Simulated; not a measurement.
H3B2, SMILES `[BH-]B` (charge -1, multiplicity 3).

Cartesian coordinates (Å):
SMILES: B[BH-]
```xyz
5

B      0.9981    -0.4172    -0.0043
B     -0.5795    -0.0358    -0.0013
H      2.0532     0.1802     0.0056
H     -0.9847     1.1242     0.0145
H     -1.4871    -0.8514    -0.0145
```
Charge -1, spin multiplicity 3.

Q: Give the CASSCF energy, the corrected energy and the weight of the reference for frozen-core fic-MRCISD+Q@CASSCF(2e,2o)/aug-cc-pVTZ // PBE0-D3(BJ)/def2-TZVPD.

A: 
```
Quantity                      Result
-----------------------  -----------
CASSCF energy            -51.0261 Ha
corrected energy         -51.2685 Ha
weight of the reference        0.905
```
